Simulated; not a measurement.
The gradient vanishes at this geometry of C3H3Al.

```xyz
7

Al     2.7215    -0.3068     0.0161
C     -0.3028     0.8884    -0.0194
C     -0.6051    -0.5526     0.0092
C      0.8026     0.1721    -0.0007
H     -0.7298     1.8873    -0.0416
H     -0.9465    -1.0252     0.9379
H     -0.9399    -1.0632    -0.9016
```
Charge 0, spin multiplicity 1.

Problem. Is this stationary point a minimum or a saddle point for PBE/def2-TZVP, restricted? Give the evidence from the Hessian.

Solution. Minimum. Modes (cm⁻¹): 58, 123, 429, 697, 746, 927, 942, 983, 1047, 1133, 1456, 1656, 2989, 3055, 3164. Another start of this set ends 124.8 kJ/mol lower at this level ([CH]1=[C]2[CH2][Al]12; Cs). The multiplicity was held at 1; other spin states were not compared, and one may lie lower.
